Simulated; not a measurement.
P, configuration [Ne] 3s2 3p3. Calculated with a radial shooting solver on a logarithmic mesh with Libxc functionals: Dirac Kohn-Sham, LDA (Slater exchange, Perdew-Zunger correlation), spin-unpolarised, spherical densities, finite nucleus; open shells fill j = l - 1/2 first; Fermi nuclear charge, rms radius 3.1889 fm.

Normalised radial functions P(r) = r R(r) (large component), r in bohr:

```
   r/bohr * 1s1/2, o 2s1/2, + 2p1/2 (the largest magnitude, 2.79, reaches the edge; | marks zero, & curves that meet)
 0.005505                             + o   *
 0.007055                             + o    *
 0.009041                             + o      *
  0.01159                             +  o       *
  0.01485                             +   o        *
  0.01902                             +   o           *
  0.02438                             |+   o             *
  0.03124                             |+    o              *
  0.04003                             |+    o                 *
  0.05171                             | +   o                   *
  0.06627                             |  +  o                    *
  0.08492                             |   +o                    *
   0.1088                             |  o  +                 *
   0.1395                             o       +           *
   0.1787                         o   |         +   *
    0.229                     o       |        *  +
   0.2935                 o           |    *       +
    0.376               o             | *          +
   0.4819               o             |*          +
   0.6175                  o          *         +
   0.7913                     o       *      +
    1.014                         o   *   +
    1.299                           o * +
    1.665                            o*+
    2.134                             &
    2.735                             &
    3.504                             &
     4.49                             &
    5.754                             &
    7.374                             &
```

1s1/2: eigenvalue -2075.9 eV, 0 radial nodes, <r> = 0.104 bohr, 90 % of the charge inside 0.186 bohr. 2s1/2: eigenvalue -173.10 eV, 1 radial node at r = 0.142 bohr, <r> = 0.522 bohr, 90 % of the charge inside 0.821 bohr. 2p1/2: eigenvalue -125.08 eV, 0 radial nodes, <r> = 0.485 bohr, 90 % of the charge inside 0.812 bohr.

The calculation behind this needed 0.08 s (wall time) on one thread (processor not recorded).
